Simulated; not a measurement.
Geometry (Å), basis def2-SVP:
```xyz
13

C      2.10984     0.16628     0.14950
C      0.63853    -0.04412     0.03846
C     -0.02881    -1.20903    -0.08867
C     -1.44441    -0.89032    -0.15809
C     -1.71002     0.40865    -0.08215
C     -0.36051     1.09046     0.05478
H      2.36983     0.67055     1.08515
H      2.64775    -0.78133     0.11654
H      2.48383     0.79608    -0.66341
H      0.40120    -2.19834    -0.13166
H     -2.65800     0.92113    -0.10717
H     -0.29321     1.66733     0.98420
H     -0.17906     1.79301    -0.76658
```

Output of a run of the program:

```
Functional definition: PBE0
integrals: 0.06 GiB planned
1354 factors; their error is unknown
0.20 GiB of the device are held for the grids
0.52 GiB of device memory are held for the factors and their scratch space
mean field: 0.50 GiB planned
mean field evaluation 1: about -6313.8004 eV, gradient 3.6e1 eV
mean field evaluation 2: about -6313.5607 eV, gradient 3.7e1 eV
mean field evaluation 4: about -6320.7005 eV, gradient 2.6e0 eV
mean field evaluation 8: about -6320.7362 eV, gradient 1.2e-1 eV
mean field evaluation 16: about -6320.7089 eV, gradient 3.1e-3 eV
mean field -6320.70891478 eV, -232.2817682879 hartree, gradient 3.9e-5 eV, S^2 0.766204; 0 other end points of the search recorded, 0 dependent functions left out
reference -6320.70894083 eV, -232.2817692451 hartree; 22, 21 occupied and 97, 98 virtual orbitals, 1354 factors
Total energy: -6320.70894083 eV, -232.2817692451 hartree
```

### Question
Write an input that produces this run.

### Answer
Several could match; the one computed here: 
Input:
```yaml
crystal:
  periodic: [false, false, false]
  atoms:
    - {symbol: C, position_ang: [2.10984484, 0.16628112, 0.14949683]}
    - {symbol: C, position_ang: [0.63852573, -0.04411806, 0.03846399]}
    - {symbol: C, position_ang: [-0.02881479, -1.20903157, -0.08867424]}
    - {symbol: C, position_ang: [-1.44441418, -0.89031559, -0.15808940]}
    - {symbol: C, position_ang: [-1.71001830, 0.40865219, -0.08215450]}
    - {symbol: C, position_ang: [-0.36051419, 1.09045978, 0.05477822]}
    - {symbol: H, position_ang: [2.36982913, 0.67055482, 1.08515129]}
    - {symbol: H, position_ang: [2.64775156, -0.78133483, 0.11653907]}
    - {symbol: H, position_ang: [2.48383337, 0.79608274, -0.66340880]}
    - {symbol: H, position_ang: [0.40119717, -2.19834179, -0.13165982]}
    - {symbol: H, position_ang: [-2.65799885, 0.92113158, -0.10717127]}
    - {symbol: H, position_ang: [-0.29320813, 1.66732637, 0.98420396]}
    - {symbol: H, position_ang: [-0.17905891, 1.79301393, -0.76657982]}
basis:
  gaussian:
    orbitals: def2-SVP
hamiltonian:
  xc: {name: PBE0}
magnetization: {spin_polarized: true, initial_magnetization: 1}
```
